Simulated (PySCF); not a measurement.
Electron correlation in Br⁻ (bromine, charge -1)

[Kr], closed-shell 1S. Calculation: PySCF 2.14, in def2-TZVPPD; no relativity, point nucleus. Frozen: [Ne]; 26 electrons correlated.

| level | correlation energy (mhartree) |
| --- | --- |
| CCSD | -348.66 |
| (T) | -11.06 |
| CCSD(T) | -359.72 |

Diagnostics: T1 = 0.0047, D1 = 0.0098, largest double amplitude 0.035.

Problem. Is a single reference adequate?

Solution. Yes, within this model without spin-orbit coupling: T1 lies below 0.03 and no double amplitude reaches 0.07.

This basis was not built for core-valence correlation, so the inner-shell part is incomplete.
